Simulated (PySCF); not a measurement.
**Relativistic terms along the 18-electron series**

Hartree-Fock calculated with PySCF 2.14 for the closed shells 1s1/2, 2s1/2, 2p1/2, 2p3/2, 3s1/2, 3p1/2, 3p3/2, each ion in its own even-tempered s, p basis with a Gaussian nucleus. DC is four-component Dirac-Coulomb; Gaunt and Breit enter at first order (for levels, after relaxing the spinors in their mean field); X2C-1e keeps the bare 1/r₁₂; QED is absent.

```tsv
ion	E(DC) (hartree)	DC − non-relativistic (hartree)	X2C-1e − DC (hartree)	Gaunt (hartree)	Breit (hartree)
Co⁹⁺	-1364.400	-10.81	0.1890	0.5856	0.5337
Kr¹⁸⁺	-2614.366	-37.20	0.4768	1.543	1.398
Pd²⁸⁺	-4507.649	-106.4	1.042	3.476	3.141
Cs³⁷⁺	-6690.554	-229.8	1.845	6.260	5.651
Os⁵⁸⁺	-13755.631	-949.8	5.348	18.28	16.52
Rn⁶⁸⁺	-18250.214	-1665	8.255	27.81	25.16
Es⁸¹⁺	-25468.125	-3240	14.13	45.58	41.37
Hs⁹⁰⁺	-31618.137	-5000	20.53	62.85	57.23
```

Problem. Estimate the missing row, Gd⁴⁶⁺.

Solution. The calculation gives E(DC) (hartree) -9360.291; DC − non-relativistic (hartree) -444.1; X2C-1e − DC (hartree) 3.015; Gaunt (hartree) 10.32; Breit (hartree) 9.312.

Problem. With what power of Z does each term grow between Z = 36 and Z = 108?

Solution. DC − non-relativistic: 4.46; X2C-1e − DC: 3.42; Gaunt: 3.37; Breit: 3.38. One-electron relativistic terms scale as Z⁴α² at low Z and faster as Zα grows; two-electron ones (picture change, Gaunt, Breit) as Z³α².

Cost: 9 timed runs behind this took 52 s to 2.1 min of wall time each (median 89 s), on one thread of various AMD EPYC, Arm Neoverse and Intel Xeon processors. The hosts were shared with other jobs, which can slow a run.
